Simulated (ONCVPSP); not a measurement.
## Transferability test, ONCV potential for Pa

- Element: Pa (Z = 91)
- Generator: ONCVPSP 4.0.1
- Type: optimised norm-conserving Vanderbilt (ONCV)
- Functional: LDA (Perdew-Wang 92)
- Relativity: scalar-relativistic
- Frozen core: [Xe] 4f14
- Valence charge: 23
- Reference configuration: 5d10 5f2 6s2 6p6 6d1 7s2
- Partial waves: 6s+7s: rc 2.40 bohr, ncon 4, nbas 7, qcut 4.4 1/bohr, 2 projectors; 6p: rc 2.55 bohr, ncon 4, nbas 8, qcut 5.3 1/bohr, 3 projectors, debl 3.9 Ha; 5d+6d: rc 1.35 bohr, ncon 4, nbas 8, qcut 9.6 1/bohr, 2 projectors; 5f: rc 1.15 bohr, ncon 4, nbas 7, qcut 11.2 1/bohr, 3 projectors, debl 0.3 Ha
- Local potential: polynomial inside 0.95 bohr (lpopt 3, dvloc0 2 Ha)
- Core correction: polynomial model core, fcfact 0.5

Energies are relative to the spin-unpolarised reference configuration 5d10 5f2 6s2 6p6 6d1 7s2; without spin polarisation the order of configurations can differ from experiment. Not all tests gave a result: 1 of 4 tests not solved or not reliable.

| valence configuration | charge | ΔE all-electron (eV) | error AE − PS (meV) |
| --- | --- | --- | --- |
| 5d10 5f2 6s2 6p6 6d1 7s1 | +1 | 6.800 | -3.6 |
| 5d10 5f2 6s2 6p6 6d1 7s0 | +2 | 18.911 | -9.8 |
| 5d10 5f1 6s2 6p6 6d2 7s2 | 0 | 1.048 | +71 |

Levels in the configuration 5d10 5f2 6s2 6p6 6d1 7s0:

| level | all-electron (eV) | pseudo (eV) |
| --- | --- | --- |
| 5d | -106.085 | -106.149 |
| 5f | -15.320 | -15.337 |
| 6s | -58.863 | -58.878 |
| 6p | -35.399 | -35.397 |
| 6d | -14.214 | -14.213 |

Note: ghosts flagged at negative energy: s at -221.7 eV, f at -330.9 eV; GHOST(+) flagged for p at 68.3 eV. A true bound ghost makes a file unfit for plane-wave use.

Timing: the ONCVPSP run behind this took 9.6 s of wall time on one thread (processor not recorded).
